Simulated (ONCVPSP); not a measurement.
## Varying the ONCV potential for protactinium

Base potential:

ONCVPSP 4.0.1 input, shortened (lines: element, Z, core and valence counts, functional; n l f; lmax; l rc ep ncon nbas qcut; lloc lpopt rc5 dvloc0; l nproj debl; icmod fcfact rcfact), PBE, scalar-relativistic:

```
  Pa 91.00   13    5        4      upf
    1    0    2.00
    2    0    2.00
    2    1    6.00
    3    0    2.00
    3    1    6.00
    3    2   10.00
    4    0    2.00
    4    1    6.00
    4    2   10.00
    4    3   14.00
    5    0    2.00
    5    1    6.00
    5    2   10.00
    5    3    2.00
    6    0    2.00
    6    1    6.00
    6    2    1.00
    7    0    2.00
    3
    0    2.70    0.00    4    8    3.90
    1    3.00    0.00    3    7    5.70
    2    4.00    0.00    3    8    3.70
    3    1.40    0.00    4    7    8.90
    4    3    1.00   -1.00
    0    2    3.30
    1    1    2.80
    2    1    2.80
    3    1    3.40
    0    0.00    0.00
```

All-electron outer shells of the reference configuration (PBE, scalar-relativistic, ld1.x):

```csv
shell,level (eV),outermost node (bohr),outermost maximum (bohr)
5d,-93.11,0.43,0.82
6s,-45.67,0.80,1.39
6p,-22.40,0.91,1.65
7s,-4.16,1.79,3.54
6d,-2.37,1.10,2.46
5f,-2.35,0.45,1.11
```

Cutoffs, loose and tight: the cutoffs (Ha) at which the residual kinetic energy of the hardest occupied pseudo-wave falls to 1 and 0.1 mHa per electron. They do not see the model core or the augmentation charge, which bear on the density cutoff. Test errors are all-electron minus pseudo excitation energies from the reference, over the configurations 5f2 6s2 6p6 6d1 7s1; 5f2 6s2 6p6 6d1 7s0; 5f2 6s2 6p6 6d0 7s0; 5f2 6s2 6p6 6d1.5 7s1.5. A dash means not determined; rows that change the core or the reference have their own tests. The largest error is taken over the tests solved by every variant that gives reliable tests at all: 5f2 6s2 6p6 6d1 7s0; 5f2 6s2 6p6 6d1 7s1; 5f2 6s2 6p6 6d1.5 7s1.5.

A true bound ghost makes a file unfit for plane-wave use even where its test errors are small: the radial tests pick states by their node count and pass the ghost by.

```csv
change,outcome,"cutoff, loose","cutoff, tight",bound ghosts,GHOST(+) flags above zero,largest test error (meV)
base,generated,50 Ha,98 Ha,"s, p, d",none,-14
d: nbas 6,generated,50 Ha,98 Ha,"s, p, d",none,-14
s: qcut 2.9,generated,50 Ha,98 Ha,"s, p, d",none,-16
p: rc 3.8,generated,50 Ha,98 Ha,"s, p, d",none,-13
"p: ncon 5, nbas 9",generated,50 Ha,98 Ha,"s, p, d",none,-15
s: qcut 4.5,generated,50 Ha,98 Ha,"s, p, d",none,-13
```

Q: What comes out with this change to the base: s: qcut 2.5; p: qcut 3.6; d: qcut 2.4; f: qcut 5.7?

A: outcome: generated; cutoff, loose: 104 Ha; cutoff, tight: 137 Ha; bound ghosts: s, p, d, f; GHOST(+) flags above zero: d, f; largest test error (meV): -46.

Q: What comes out with this change to the base: local potential polynomial inside 1.10 bohr (lpopt 1, dvloc0 0 Ha)?

A: outcome: generated; cutoff, loose: 50 Ha; cutoff, tight: 98 Ha; bound ghosts: s, p; GHOST(+) flags above zero: d; largest test error (meV): -2.8.

Cost: 8 timed runs behind this took 4.8 to 4.9 s of wall time each (median 4.9 s), on one thread (processor not recorded).
